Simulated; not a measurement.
Reactions of `C[BH][SnH2][GaH2]`.

Isolated molecules relaxed with PBE0-D4/def2-TZVP; ΔE leaves out vibrations. CCSD(T)/CBS adds triple-zeta CCSD(T) − MP2 to the extrapolated MP2 energy (def2 sets, frozen cores). This one scheme is used for every species. Functionals use def2-TZVPP. Elements past krypton have def2 core potentials. For Ga, Sn outer-core shells are correlated without core-valence functions, which leaves a few kJ/mol of doubt a bond. Scalar relativity is left out up to krypton. One conformer a species, not always the lowest.

```csv
reaction,CCSD(T)/CBS(def2) (kJ/mol)
`C[BH][SnH2][GaH2]` + `CSCF` → `CBSCF` + `[CH3][SnH2][GaH2]`,-125
`C[BH][SnH2][GaH2]` + `[NH2][GaH][OH]` → `[GaH2][SnH3]` + `C[BH][Ga]([NH2])[OH]`,14
`C[BH][SnH2][GaH2]` + `OC(F)F` → `CBC(O)(F)F` + `[GaH2][SnH3]`,21
`C[BH][SnH2][GaH2]` + `CB(C)F` → `CBB(C)F` + `[CH3][SnH2][GaH2]`,57
`C[BH][SnH2][GaH2]` + `[CH3][Al]([OH])[F]` → `C[BH][Al]([OH])[F]` + `[CH3][SnH2][GaH2]`,?
`C[BH][SnH2][GaH2]` + CH₄ → `[CH3][SnH2][GaH2]` + `BC`,?
```

Problem. Fill in the missing values. (Best estimate.)

Solution. Computed: `C[BH][SnH2][GaH2]` + `[CH3][Al]([OH])[F]` → `C[BH][Al]([OH])[F]` + `[CH3][SnH2][GaH2]`: +53.1 kJ/mol; `C[BH][SnH2][GaH2]` + CH₄ → `[CH3][SnH2][GaH2]` + `BC`: +26.6 kJ/mol.

Largest T1 diagnostic: 0.014, for `[NH2][GaH][OH]`.

Wall-clock times of runs on species here: PBE0-D4/def2-TZVP vibrational analysis (12 runs), 1.7 s to 4.2 min each. They ran on 2 to 4 threads of various AMD EPYC and Arm Neoverse processors (where recorded), plus one NVIDIA H100 GPU for 2 of the runs. Some shared hosts and GPUs; development build.
